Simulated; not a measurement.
Ideal-gas functions of ClGeH$_{3}$OSn (`[Cl][SnH]1[O][GeH2]1`) at 800 K and 1 bar, from a frequency run at PBE0-D4/def2-TZVP.

Molar mass 245.8 g/mol, point group C1 (symmetry number 1), electronic degeneracy 1, moments of inertia 118.974, 511.097, 567.698 u Å². Harmonic wavenumbers (cm⁻¹, unscaled): 75, 131, 233, 338, 370, 393, 511, 562, 576, 676, 738, 863, 1932, 2145, 2162.

Use S(trans) = R[1.5 ln M + 2.5 ln T − 1.1517]; rotational temperatures θ = 24.2544 K / I; S(rot) = R[ln(√π/σ · √(T³/θAθBθC)) + 1.5]; for each mode x = 1.438777 ν̃/T, S = R[x/(eˣ − 1) − ln(1 − e⁻ˣ)] and H = RT x/(eˣ − 1); 1 cm⁻¹ = 0.0119627 kJ/mol; R = 8.31446 J/(mol·K).

Question: By hand: the entropy, in J/(mol·K).

Answer: Translation 198.0. Rotation: θ = 0.2039, 0.0475, 0.0427 K, giving 133.0. Vibration, mode by mode: 24.98, 20.35, 15.61, 12.58, 11.85, 11.37, 9.30, 8.57, 8.38, 7.18, 6.55, 5.45, 1.18, 0.87, 0.85, in all 145.1. Electronic 0.0. Sum 476.1 J/(mol·K).

Question: By hand: H − E and G − E in kJ/mol, counted from the electronic energy.

Answer: Zero-point energy ½ × 11705 × 0.0119627 = 70.0; thermal vibration 54.5; translation, rotation and pV give 4 RT = 26.6. H − E = 151.1 kJ/mol, and G − E = 151.1 − 800 × 476.1/1000 = -229.8 kJ/mol.

Vibration gives 30 % of the entropy, 45.3 J/(mol·K) of it from the modes under 150 cm⁻¹: soft modes count most, and the harmonic formula is weakest for them. The sum counts one conformer and one mirror image; others add a mixing term.

Wall times of runs on this molecule (7 atoms): PBE0-D4/def2-TZVP relaxation, 28 s; PBE0-D4/def2-TZVP vibrational analysis, 97 s. They ran on 4 threads (processor not recorded). The program was a development build.
